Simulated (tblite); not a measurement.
Input of a run (GFN2-xTB geometry optimisation, gas phase (tblite 0.8.0)), started from a force field or distance geometry:
```
{"job": {"kind": "relax", "xc": "GFN2-xTB", "basis": "xTB"}, "charge": 0, "multiplicity": 1}
C      3.339400     0.980400    -0.459300
C      2.187000     0.651600    -0.295800
C      0.739600     0.212000    -0.061500
C     -0.409300    -0.113100     0.098900
Si    -2.176700    -0.644100     0.382300
H      4.336400     1.281000    -0.614000
H     -2.799200     0.164800     1.452400
H     -2.963600    -0.448200    -0.861400
H     -2.240000    -2.078400     0.760400
```

Output (eV, eV/Å):
```
step      E/eV     max force
  0    -331.19117    4.896
  1    -331.32353    5.345
  2    -331.54008    1.620
  3    -331.59162    1.495
  4    -331.63629    2.030
  5    -331.66613    0.537
  6    -331.67848    0.501
  7    -331.69254    0.460
  8    -331.69951    0.382
  9    -331.70728    0.261
 10    -331.71336    0.270
 11    -331.72041    0.216
 12    -331.72285    0.147
 13    -331.72345    0.041
 14    -331.72350    0.008
```

Q: Summarise the run.

A: The energy falls by 12.3 kcal/mol over 14 L-BFGS steps, the largest force on an atom goes from 4.90 to 0.008 eV/Å, and the atoms move by 0.108 Å rms after alignment. The bond that changes most is C2–C3 (both ends alkyne carbon), which shortens by 0.172 Å. Bonds longer at the end by more than 0.005 Å: 1 of 8; shorter: 5. Among the angles that change most is H7–Si5–H8, from 108.1° to 111.0°. The energy never rose by more than 1e-5 eV on the way. The first step brought 25 % of the lowering.

Q: What are the final bond lengths?

A: C1≡C2 1.205 Å, C2–C3 1.358 Å, C3≡C4 1.214 Å, C4–Si5 1.843 Å, C1–H6 1.048 Å, Si5–H7 1.465 Å, Si5–H8 1.465 Å, Si5–H9 1.465 Å. Numbering counts from 1 in the input's order; the species is `C#CC#C[SiH3]`.

Its GFN2-xTB frequencies are all real (lowest 104 cm⁻¹).

These are computed values.

Wall-clock times with 9 atoms in the input: GFN2-xTB geometry optimisation, 0.06 s; GFN2-xTB harmonic vibrations run, 0.16 s. They ran on one thread of Arm Neoverse V1. This isn't a like-for-like benchmark. The hosts were shared with other jobs, which can slow a run.
